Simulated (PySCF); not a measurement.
## Al2GeHO2F5

The system: Al2GeHO2F5, a germylene (divalent Ge8, bonded to 2 O); neutral, singlet. The structure, one conformer, was relaxed in the gas phase by PBE0-D3(BJ)/def2-SVP. No frequency run checks that it is a minimum.

SMILES: [OH][Ge][O][Al-]1([F])[F+][Al-]([F])([F])[F+]1

Coordinates in Å:
```
F1      0.762    0.112   -1.879
Al2    -0.145   -1.167   -1.332
F3     -0.527   -2.483   -2.234
F4     -1.522   -0.468   -0.416
Al5    -0.768   -0.510    1.264
F6     -1.685   -1.476    2.233
O7     -0.067    0.970    1.590
Ge8     0.872    2.502    1.457
O9      1.449    2.395   -0.212
F10     0.433   -1.546    0.326
H11     1.231    1.643   -0.786
```

Shieldings: GIAO PBE0/pcSseg-1. Shifts are against computed references at the same level: H TMS (σ 31.27 ppm). Core levels by delta-SCF with SCAN, pcX-2 on the ionised atom and pcseg-1 elsewhere, spin-free X2C (2p3/2 is the spin-free 2p value less a third of a first-order spin-orbit splitting); from the vacuum level, for chosen atoms.

Question: Give the NMR and core-level values of the distinct atoms.

Answer: 
```
 atoms    bonded to  σ (ppm)  δ (ppm)  core level (eV)
    F1         1 Al    390.6        -        1s 693.10
   Al2          4 F    527.2        -                -
    F3         1 Al    390.0        -                -
F4 F10         2 Al    363.5        -        1s 694.90
   Al5    3 F + 1 O    527.7        -      2p3/2 82.90
    F6         1 Al    390.4        -        1s 692.49
    O7  1 Al + 1 Ge    162.9        -        1s 537.55
   Ge8          2 O   1264.7        -                -
    O9   1 Ge + 1 H     96.2        -                -
   H11          1 O    24.08     7.19                -
```

Values are those of this one static structure; atoms that internal rotation interchanges would show their mean in an NMR spectrum.

Question: By CAM-B3LYP/def2-SVPD (TDDFT singlets, Tamm-Dancoff triplets, ionisation by delta-SCF), where does absorption start, and what does vertical ionisation take?

Answer: The lowest singlet lies at 5.23 eV (f 0.074), the strongest of the first 6 at 6.55 eV (f 0.089), the lowest triplet at 3.59 eV; vertical ionisation takes 10.51 eV.

Shieldings and excitations lack spin-orbit coupling, which matters at and next to atoms heavier than Zn.

Timing: 3 timed runs behind this (inputs of 11 atoms) needed 44 s to 4.3 min of wall time each, on one thread of Intel Xeon Platinum 8488C. Among them: PBE0/pcSseg-1 NMR shielding, 44 s; TDDFT CAM-B3LYP/def2-SVPD, 4.3 min. This isn't a like-for-like benchmark. The hosts were shared with other jobs.
